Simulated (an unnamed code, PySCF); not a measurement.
Process, species as SMILES: CC1=[C]C1 -> C1(=[C-]C1)C (an electron is taken up)
Geometries: B3LYP-D3(BJ)/def2-TZVP minima from the unnamed code. Markedly spin-contaminated UHF reference, which strains HF and MP2: CC1=[C]C1.

Property: adiabatic electron affinity (electronic energy difference), positive where the reaction releases energy, in eV. Cores are frozen in the correlated levels unless marked. Open shells are spin-unrestricted. No spin-orbit coupling. Non-relativistic. Anions need diffuse functions: aug- sets have them; def2-D sets add few; the other sets have none. CBS marks a two-point X^-3 extrapolation of the correlation energy; Hartree-Fock from the larger set. [CCSD(T)-MP2]/basis is that difference in the basis named.

RI-MP2/CBS(aug-cc-pVTZ,aug-cc-pVQZ)+[CCSD(T)-MP2]/aug-cc-pVTZ (unnamed code) gives 1.51 eV.

Task: Another calculation gave 1.37 eV. Which level was it?
A) HF/def2-TZVPD (PySCF)
B) LC-wPBE/def2-TZVPD (unnamed code)
C) r2SCAN/def2-TZVPD (unnamed code)
D) SVWN5/def2-TZVPD (unnamed code)

Result: B, LC-wPBE/def2-TZVPD (unnamed code). The others give 1.54 (SVWN5), 1.25 (r2SCAN), 0.26 (HF) eV.
